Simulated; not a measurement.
Calculated with an electronic-structure code (gas phase, PBE0-D4/def2-TZVP geometries, no zero-point term in ΔE). CCSD(T)/CBS adds triple-zeta CCSD(T) − MP2 to the extrapolated MP2 energy (def2 sets, frozen cores). This one scheme is used for every species. DFT in def2-TZVPP. Each species was taken in one conformer, which may not be the lowest.

Reaction (formal loss of a carbene): `OC(F)B([SiH3])Cl` → `[CH]F` + `OB([SiH3])Cl`

```csv
level,ΔE (kcal/mol)
ωB97M-V,47.6
PBE,51.4
```

(1) What does CCSD(T)/CBS give? (An estimate is asked.)

Largest T1 diagnostic among the species: 0.018.

## Answers

(1) Computed: +47.5 kcal/mol. The listed levels differ from it by 0.1, 3.9 kcal/mol.

The D4 term adds +3.0 kcal/mol with B3LYP and +1.7 kcal/mol with PBE0; it sums over pairs of atoms, weighted by their polarisabilities, and B3LYP, whose exchange is more repulsive, gets the larger term. In def2-TZVPP, CCSD(T) changes the Hartree–Fock value by +10.1 kcal/mol (the triples alone add +0.8 kcal/mol) and MP2 changes it by +15.1 kcal/mol.

B3LYP here is the variant with VWN-RPA as its local correlation; programs differ in this.

CCSD(T)/CBS has its own doubt, a few kJ/mol and more with outer-core shells, so smaller differences from it don't rank the levels.

Wall-clock times of runs on species here (3 to 11 atoms): PBE0-D4/def2-TZVPP single point (3 runs), 0.71 to 4.9 s each on 2 to 4 threads; PBE0-D4/def2-TZVP vibrational analysis (2 runs), 5.5 s to 1.8 min each on 2 threads. They ran on Arm Neoverse V1 or Arm Neoverse V2 (where recorded). Some hosts were shared with other jobs. The program was a development build.
